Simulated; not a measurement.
Pulling on the Se4–H5 bond in CdH2OSe (SMILES [OH][Cd][SeH]) (multiplicity 1 held, fragments rigid). Energies count from the point at 1.473 Å.
Geometry at that point (charge 0, multiplicity 1):
```json
[
 {"atom": "Cd", "x (Å)": "0.4354", "y (Å)": "-0.5866", "z (Å)": "-0.1057"},
 {"atom": "O", "x (Å)": "1.5014", "y (Å)": "-2.2292", "z (Å)": "-0.4538"},
 {"atom": "H", "x (Å)": "2.3793", "y (Å)": "-2.1969", "z (Å)": "-0.0591"},
 {"atom": "Se", "x (Å)": "-0.9919", "y (Å)": "1.3929", "z (Å)": "0.2152"},
 {"atom": "H", "x (Å)": "-1.5669", "y (Å)": "0.8277", "z (Å)": "1.4481"}
]
```

R- and RO- levels are restricted; in cc, def2 and unpolarised 6-31G sets they are followed outwards from rest. Active spaces are followed from a long bond inwards. Levels need not reach the same state.

Correlated levels freeze the cores. Filled d and f shells under p-block atoms count as core.

The values were computed with an electronic-structure code. Values without a source in brackets are computed. In def2 rows elements past Kr take small-core potentials, without spin–orbit coupling.

R-PBE/def2-TZVPP gives 473.2 kJ/mol for the energy at R = 4.714 Å.

Question: Predict the shift from PBE, with its sign, for: R-r2SCAN/def2-TZVPP, R-wB97X-V/def2-TZVPP, R-MP2/def2-TZVPP, R-CCSD(T)/def2-TZVPP, SC-NEVPT2 on CASSCF(4,3)/def2-TZVPP, FIC-MRCISD+Q on CASSCF(4,3)/def2-TZVPP.

Answer: R-r2SCAN/def2-TZVPP 38.9; R-wB97X-V/def2-TZVPP 187.1; R-MP2/def2-TZVPP -37.5; R-CCSD(T)/def2-TZVPP -170.7; SC-NEVPT2 on CASSCF(4,3)/def2-TZVPP -140.4; FIC-MRCISD+Q on CASSCF(4,3)/def2-TZVPP -129.5 kJ/mol. 2 of 6 lie above PBE; the widest gap is to R-wB97X-V/def2-TZVPP. With the bond pulled this far, restricted CCSD(T) breaks down (largest doubles amplitude 0.85) and falls below both multireference levels, so its value reflects a failure of the method and is not the bond's true energy.

Doubts at one or more of the structures used: a restricted determinant that unrestricted orbitals would lower (R-PBE/def2-TZVPP, R-r2SCAN/def2-TZVPP, R-wB97X-V/def2-TZVPP, R-MP2/def2-TZVPP, R-CCSD(T)/def2-TZVPP); other coupled-cluster roots lie near (R-CCSD(T)/def2-TZVPP); active orbitals that take no part (SC-NEVPT2 on CASSCF(4,3)/def2-TZVPP, FIC-MRCISD+Q on CASSCF(4,3)/def2-TZVPP).
